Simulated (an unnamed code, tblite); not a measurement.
Forces on C2H28Sn13, a nanocrystal cut from the lattice of tin (2 of the caps CH3) at its PBE-D4/def2-SVP geometry. Total charge 0; singlet.

In the def2 sets Sn takes a core potential; there is no spin–orbit coupling. The xTB rows come from tblite. Single mean-field runs in def2-SVP are fitted with def2-universal-jkfit.

GFN2-xTB (tblite), largest force 0.78 eV/Å:

```xyz
43
positions Å, forces eV/Å
Sn    1.603   -5.506    0.718    0.042    0.244   -0.046
Sn   -3.889    1.646   -1.883    0.265    0.003   -0.019
Sn   -1.074   -1.894   -0.731   -0.049    0.013    0.235
Sn    2.409    1.084    0.110   -0.077    0.062    0.282
Sn    5.093   -2.476    1.610   -0.209    0.012   -0.109
Sn   -0.433    4.695   -1.087   -0.001   -0.094    0.004
Sn   -0.383   -3.626    1.378   -0.013   -0.224   -0.400
Sn    4.019   -4.373   -0.164   -0.021   -0.089    0.371
Sn   -3.053   -0.100    0.160   -0.149   -0.168   -0.317
Sn   -1.819    3.180   -3.008   -0.175    0.131    0.220
Sn    3.327   -0.403    2.317    0.346    0.097   -0.296
Sn    0.694    3.142    0.973    0.299    0.103   -0.326
Sn    1.191   -0.602   -1.786   -0.033    0.043    0.097
C    -1.804    6.166   -0.227   -0.192    0.361    0.149
C    -4.741   -1.236    0.963   -0.295   -0.165    0.287
H     1.929   -6.511    2.098   -0.121    0.048   -0.274
H     0.984   -6.549   -0.526    0.110    0.060    0.293
H    -5.099    2.729   -1.257    0.097   -0.250   -0.170
H    -4.666    0.717   -3.130    0.011    0.238    0.258
H    -1.754   -2.881   -1.996    0.139    0.177    0.186
H     3.797    1.817   -0.645   -0.227   -0.147    0.077
H     5.621   -3.299    3.047    0.049    0.183   -0.233
H     6.508   -1.773    0.889   -0.156   -0.170    0.226
H    -2.211    6.803   -1.036    0.247   -0.394    0.591
H    -2.635    5.644    0.284    0.489    0.381   -0.295
H    -1.261    6.797    0.502   -0.440   -0.382   -0.480
H     0.860    5.556   -1.875   -0.171   -0.116    0.104
H    -1.811   -4.471    1.901    0.287    0.244    0.068
H     0.156   -2.682    2.731   -0.229   -0.188   -0.086
H     5.183   -5.645   -0.391   -0.181    0.240   -0.124
H     3.768   -3.630   -1.711    0.142   -0.196    0.102
H    -4.378   -1.904    1.767   -0.328    0.434   -0.539
H    -5.493   -0.535    1.375    0.482   -0.556   -0.271
H    -5.199   -1.840    0.159    0.282    0.401    0.565
H    -2.371    0.841    1.456   -0.099   -0.128   -0.102
H    -0.734    2.129   -3.860   -0.200    0.209   -0.048
H    -2.507    4.260   -4.186    0.208   -0.263    0.089
H     1.960   -1.075    3.148    0.221    0.191    0.042
H     4.125    0.662    3.436   -0.290   -0.253   -0.090
H    -0.571    2.428    1.924    0.259    0.202    0.014
H     1.591    4.178    2.046   -0.302   -0.271   -0.086
H     2.341   -1.791   -2.317   -0.196    0.236   -0.080
H     0.727    0.328   -3.177    0.182   -0.257    0.128
```

r2SCAN-D4/def2-SVP (unnamed code), largest force 0.24 eV/Å:

```
Sn -0.013 -0.102 0.004
Sn -0.101 0.012 -0.035
Sn -0.038 -0.061 -0.054
Sn 0.075 0.040 -0.026
Sn 0.098 -0.008 0.033
Sn 0.029 0.079 -0.017
Sn -0.046 -0.014 0.089
Sn 0.050 -0.036 -0.076
Sn -0.020 0.011 0.067
Sn 0.003 0.008 -0.099
Sn -0.009 0.022 0.096
Sn -0.006 0.025 0.101
Sn 0.032 -0.009 -0.094
C -0.027 0.029 0.017
C -0.036 -0.026 0.015
H -0.038 0.113 -0.153
H 0.070 0.116 0.140
H 0.134 -0.120 -0.068
H 0.086 0.105 0.139
H 0.074 0.109 0.137
H -0.152 -0.080 0.081
H -0.060 0.093 -0.160
H -0.158 -0.080 0.082
H 0.083 -0.132 0.183
H 0.175 0.127 -0.106
H -0.128 -0.131 -0.156
H -0.143 -0.090 0.086
H 0.162 0.093 -0.060
H -0.077 -0.118 -0.152
H -0.131 0.142 0.027
H 0.043 -0.102 0.178
H -0.091 0.145 -0.171
H 0.158 -0.160 -0.085
H 0.090 0.126 0.182
H -0.090 -0.115 -0.139
H -0.135 0.134 0.088
H 0.077 -0.120 0.132
H 0.166 0.089 -0.088
H -0.089 -0.119 -0.126
H 0.156 0.093 -0.100
H -0.099 -0.115 -0.121
H -0.138 0.147 0.052
H 0.066 -0.120 0.158
```

PBE0-D4/def2-SVP (unnamed code), largest force 0.27 eV/Å:

```
Sn -0.015 -0.084 0.001
Sn -0.088 0.006 -0.024
Sn -0.028 -0.052 -0.049
Sn 0.062 0.028 -0.032
Sn 0.082 -0.002 0.027
Sn -0.016 0.113 0.015
Sn -0.036 0.007 0.083
Sn 0.035 -0.020 -0.072
Sn -0.051 -0.023 0.095
Sn 0.010 -0.001 -0.080
Sn -0.028 0.015 0.082
Sn -0.016 0.006 0.093
Sn 0.022 -0.006 -0.070
C 0.022 -0.032 -0.014
C 0.033 0.019 -0.021
H -0.041 0.137 -0.164
H 0.078 0.137 0.147
H 0.159 -0.131 -0.066
H 0.106 0.112 0.151
H 0.089 0.129 0.160
H -0.179 -0.096 0.094
H -0.079 0.103 -0.175
H -0.181 -0.085 0.081
H 0.092 -0.148 0.201
H 0.192 0.133 -0.117
H -0.138 -0.146 -0.172
H -0.163 -0.116 0.096
H 0.180 0.103 -0.078
H -0.066 -0.117 -0.173
H -0.148 0.159 0.040
H 0.032 -0.095 0.197
H -0.096 0.157 -0.190
H 0.175 -0.175 -0.095
H 0.102 0.139 0.196
H -0.086 -0.121 -0.168
H -0.137 0.134 0.112
H 0.081 -0.132 0.158
H 0.171 0.084 -0.109
H -0.094 -0.132 -0.152
H 0.158 0.089 -0.123
H -0.106 -0.128 -0.146
H -0.153 0.155 0.076
H 0.060 -0.121 0.186
```

Wall time of the runs with 43 atoms in the input: PBE0-D4/def2-SVP single point in the unnamed code, 6.5 s on one NVIDIA H100 GPU, with 2 threads; r2SCAN-D4/def2-SVP single point in the unnamed code, 6.5 s on one NVIDIA H100 GPU, with 2 threads. They ran on 2 threads of AMD EPYC 7R13, plus one NVIDIA H100 GPU. The times give a sense of scale, and aren't a controlled comparison. The hosts and some GPUs were shared, so the times are rough. The unnamed code was a development build.
